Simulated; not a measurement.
Task: Species: Fl I. Configuration: [Rn] 5f14 6d10 7s2 7p1 7d1 (a chosen configuration; the ground configuration is not known). Method: scalar-relativistic Kohn-Sham, PBE, spin-polarised, spherical densities, finite nucleus; open shells are filled with parallel spins first (spin-orbit coupling, left out, can overturn this in heavy ions); Fermi nuclear charge, rms radius 6.1 fm (estimated from 0.836 A^(1/3) + 0.57 fm); computed with a radial shooting solver on a logarithmic mesh with Libxc functionals. Some entries of the table are withheld. Estimate them.

| orbital | occ. | eigenvalue (eV) | <r> (bohr) | r(max) (bohr) |
|---|---|---|---|---|
| 1s up | 1 | -201831.7 | 0.009469 | 0.005008 |
| 1s down | 1 | -201831.7 | 0.009469 | 0.005008 |
| 2s up | 1 | -41465.96 | 0.03979 | 0.03307 |
| 2s down | 1 | -41465.96 | 0.03979 | 0.03307 |
| 2p up | 3 | -30736.29 | 0.04059 | 0.03107 |
| 2p down | 3 | -30736.28 | 0.04059 | 0.03107 |
| 3s up | 1 | -11167.04 | 0.1042 | 0.09615 |
| 3s down | 1 | -11167.03 | 0.1042 | 0.09615 |
| 3p up | 3 | -8312.419 | 0.1145 | 0.1054 |
| 3p down | 3 | -8312.415 | 0.1145 | 0.1054 |
| 3d up | 5 | -6644.088 | 0.1059 | 0.08758 |
| 3d down | 5 | -6644.085 | 0.1059 | 0.08758 |
| 4s up | 1 | -3222.647 | 0.2221 | 0.2134 |
| 4s down | 1 | -3222.642 | 0.2221 | 0.2134 |
| 4p up | 3 | -2299.900 | 0.2511 | 0.2406 |
| 4p down | 3 | -2299.895 | 0.2511 | 0.2406 |
| 4d up | 5 | -1665.734 | 0.2595 | 0.2436 |
| 4d down | 5 | -1665.729 | 0.2595 | 0.2436 |
| 4f up | 7 | -1086.033 | 0.2458 | 0.2049 |
| 4f down | 7 | -1086.028 | 0.2458 | 0.2049 |
| 5s up | 1 | -854.7430 | 0.4371 | 0.4243 |
| 5s down | 1 | -854.7337 | 0.4371 | 0.4243 |
| 5p up | 3 | -546.3724 | 0.5083 | 0.4888 |
| 5p down | 3 | -546.3641 | 0.5083 | 0.4888 |
| 5d up | 5 | -313.8558 | 0.5719 | 0.5370 |
| 5d down | 5 | -313.8448 | 0.5719 | 0.5370 |
| 6s up | 1 | -166.1693 | 0.8827 | 0.8345 |
| 6s down | 1 | -166.1436 | 0.8828 | 0.8345 |
| 5f up | 7 | -102.2389 | 0.6724 | 0.5881 |
| 5f down | 7 | -102.2232 | 0.6724 | 0.5881 |
| 6p up | 3 | (1) | 1.106 | 1.015 |
| 6p down | 3 | (2) | 1.105 | 1.016 |
| 6d up | 5 | -20.9827 | 1.541 | 1.295 |
| 6d down | 5 | -20.8301 | 1.532 | 1.293 |
| 7s up | 1 | -19.2236 | 2.142 | 1.881 |
| 7s down | 1 | -18.7533 | 2.125 | 1.870 |
| 7p up | 1 | -6.2053 | 3.278 | 2.720 |
| 7p down | 0 | -5.4160 | 3.222 | 2.700 |
| 7d up | 1 | -0.7746 | 8.950 | 7.941 |

Result: 
(1) 6p up eigenvalue (eV): -81.3214
(2) 6p down eigenvalue (eV): -81.2990

The calculation behind this took 0.55 s of wall time on one thread (processor not recorded).
